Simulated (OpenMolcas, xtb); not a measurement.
# CH4FOSi (SMILES [CH2][SiH](O)F): methods side by side

The species is CH4FOSi (8 atoms), meant as a doublet with charge 0. SMILES: `[CH2][SiH](O)F`. The shape is that of a PBE0-D4/def2-TZVP optimisation. This is one conformer, not always the lowest.

```tsv
atom	x (Å)	y (Å)	z (Å)
C	-1.1379	0.5004	0.2127
Si	0.3683	-0.2753	-0.4832
O	1.3552	-0.8750	0.6717
F	1.1145	0.8551	-1.3323
H	-1.4963	1.4745	-0.1051
H	-1.7677	-0.0034	0.9398
H	0.1023	-1.4103	-1.3892
H	1.5539	-0.3233	1.4298
```

Each level gives the energy change with the C1–Si2 bond stretched from 1.832 to 2.106 Å (eV). The values are calculated.

```csv
level,kind,program,value (eV),less CCSD(T)/def2-SVP,CPU time (all runs)
GFN-FF,force field,xtb,0.53,+0.04,—
GFN0-xTB,semi-empirical,xtb,0.46,-0.03,—
UHF/def2-SVP,Hartree–Fock,OpenMolcas,0.54,+0.05,17 s
USVWN5/def2-SVP,LDA,OpenMolcas,0.54,+0.05,52 s
UBLYP/def2-SVP,GGA,OpenMolcas,0.40,-0.09,78 s
UPBE/def2-SVP,GGA,OpenMolcas,0.44,-0.05,79 s
U-r2SCAN/def2-SVP,meta-GGA,OpenMolcas,0.50,+0.01,95 s
UB3LYP/def2-SVP,global hybrid,OpenMolcas,0.48,-0.01,78 s
ROCCSD(T)/def2-SVP,coupled cluster or CI,OpenMolcas,0.49,0.00,99 s
```

Differences are taken from ROCCSD(T)/def2-SVP for orientation; it has basis-set and higher-order errors of its own. The first shape isn't each level's own minimum. The values span 0.40 to 0.54 eV. CPU times are rough (shared hosts, several kinds of processor).

Hardware for the timed runs behind this: one thread of AMD EPYC 7R43 (Zen 3) or Intel Xeon Platinum 8375C (Ice Lake). The machines were shared with other jobs.
